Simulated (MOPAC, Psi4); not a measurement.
# How methods differ on SnHSCl (SMILES [SH][Sn][Cl])

SnHSCl has 4 atoms, charge 0, and is taken as a singlet. As SMILES, `[SH][Sn][Cl]`. The shape is that of a PBE0-D4/def2-TZVP optimisation.

```
atom    x (Å)    y (Å)    z (Å)
   S   0.1857   1.4885  -0.4097
  Sn  -1.3957  -0.3517  -0.3418
  Cl   0.0888  -1.9503   0.6078
   H   1.1767   0.7533   0.1234
```

Each level gives the dipole moment (D). The values are calculated.

| level | kind | program | value (D) | CPU time |
| --- | --- | --- | --- | --- |
| PM6 | semi-empirical | MOPAC | 1.96 | – |
| PM7 | semi-empirical | MOPAC | 1.88 | – |
| HF/def2-SVP (core potential) | Hartree–Fock | Psi4 | 2.11 | 6.4 s |
| PBE/def2-SVP (core potential) | GGA | Psi4 | 1.55 | 9.5 s |
| TPSS/def2-SVP (core potential) | meta-GGA | Psi4 | 1.68 | 37 s |
| M06-2X/def2-SVP (core potential) | hybrid meta-GGA | Psi4 | 1.92 | 36 s |
| wB97X-D/def2-SVP (density fitting, core potential) | range-separated hybrid | Psi4 | 1.95 | 5.2 s |

The values span 1.55 to 2.11 D. Magnitudes only. CPU times are rough (shared hosts, several kinds of processor).

Hardware used for the timed runs behind this: one thread of Intel Xeon Platinum 8259CL (Skylake/Cascade Lake) or Intel Xeon at 2.5 GHz (Skylake/Cascade Lake). The machines were shared with other jobs.
